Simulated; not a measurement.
Cost and result up the ladder for AlMe2Br (C₂H₆AlBr) (10 atoms). Total charge 0; singlet. Geometry: PBE0-D4/def2-SVP.

```
atom   x (Å)   y (Å)   z (Å)
 Al1   0.318   0.392   0.357
  C2  -1.252   1.078  -0.568
  H3  -2.166   0.579  -0.200
  H4  -1.196   0.868  -1.650
  H5  -1.386   2.162  -0.436
  C6   0.955  -1.443   0.237
  H7   1.303  -1.664  -0.787
  H8   0.144  -2.159   0.452
  H9   1.788  -1.651   0.926
Br10   1.491   1.838   1.668
```

The program on 4 threads of Intel Xeon Platinum 8488C on a shared host. Times are rough, and most runs start from the orbitals of an earlier one. ωB97X-V/def2-TZVP serves as the yardstick here, not as an exact answer. Differences are given only for rows in sets of like size (and for xTB, whose basis is part of the method), since another set adds its own error. Binding counts from free atoms at the same level (Al doublet, C triplet, H doublet, Br doublet; other spins of the atoms weren't run), without zero-point energy or a counterpoise term.

The 6-31G sets use Cartesian d functions. B3LYP takes the VWN-RPA correlation. HSE06 is defined as in plane-wave codes, on full-range PBE exchange. Correlated methods freeze 16 core orbitals; core or outer-core shells of Br are correlated, in sets that lack core-valence functions.

Correlated methods converge slowly with the basis.

```json
{"level": "PBE0-D4/def2-SVP", "functions": "108", "binding energy per atom (eV)": "3.69", "difference from ωB97X-V/def2-TZVP (eV)": "–"}
{"level": "HF/STO-3G", "functions": "43", "binding energy per atom (eV)": "3.86", "difference from ωB97X-V/def2-TZVP (eV)": "–"}
{"level": "r2SCAN-D4/def2-TZVP", "functions": "183", "binding energy per atom (eV)": "3.68", "difference from ωB97X-V/def2-TZVP (eV)": "0.02"}
{"level": "B3LYP-D4/6-31G", "functions": "72", "binding energy per atom (eV)": "3.55", "difference from ωB97X-V/def2-TZVP (eV)": "–"}
{"level": "LDA (SPW92)/def2-TZVP", "functions": "183", "binding energy per atom (eV)": "4.09", "difference from ωB97X-V/def2-TZVP (eV)": "0.42"}
{"level": "CCSD(T)/def2-TZVP", "functions": "183", "binding energy per atom (eV)": "3.55", "difference from ωB97X-V/def2-TZVP (eV)": "-0.12"}
{"level": "HF/6-31G", "functions": "72", "binding energy per atom (eV)": "2.66", "difference from ωB97X-V/def2-TZVP (eV)": "–"}
{"level": "B3LYP-D4/def2-TZVP", "functions": "183", "binding energy per atom (eV)": "3.65", "difference from ωB97X-V/def2-TZVP (eV)": "-0.02"}
{"level": "HSE06-D4/def2-TZVP", "functions": "183", "binding energy per atom (eV)": "3.67", "difference from ωB97X-V/def2-TZVP (eV)": "0.00"}
{"level": "revPBE-D4/def2-TZVP", "functions": "183", "binding energy per atom (eV)": "3.62", "difference from ωB97X-V/def2-TZVP (eV)": "-0.05"}
{"level": "B97M-V/def2-TZVP", "functions": "183", "binding energy per atom (eV)": "3.67", "difference from ωB97X-V/def2-TZVP (eV)": "0.01"}
{"level": "PBE-D4/def2-TZVP", "functions": "183", "binding energy per atom (eV)": "3.69", "difference from ωB97X-V/def2-TZVP (eV)": "0.03"}
{"level": "PBE-D4/def2-SVP", "functions": "108", "binding energy per atom (eV)": "3.71", "difference from ωB97X-V/def2-TZVP (eV)": "–"}
{"level": "ωB97X-V/def2-TZVP", "functions": "183", "binding energy per atom (eV)": "3.67", "difference from ωB97X-V/def2-TZVP (eV)": "0.00"}
```

Problem. Estimate how long each takes.

Solution. HF/STO-3G 0.15 s; HF/6-31G 0.5 s; PBE-D4/def2-SVP 0.8 s; LDA (SPW92)/def2-TZVP 0.95 s; B3LYP-D4/6-31G 0.95 s; revPBE-D4/def2-TZVP 1.1 s; PBE0-D4/def2-SVP 1.2 s; PBE-D4/def2-TZVP 1.4 s; B3LYP-D4/def2-TZVP 2.2 s; HSE06-D4/def2-TZVP 2.4 s; r2SCAN-D4/def2-TZVP 2.5 s; B97M-V/def2-TZVP 4.5 s; ωB97X-V/def2-TZVP 4.5 s; CCSD(T)/def2-TZVP 33 s. On shared hardware such times vary by a factor of up to 3.
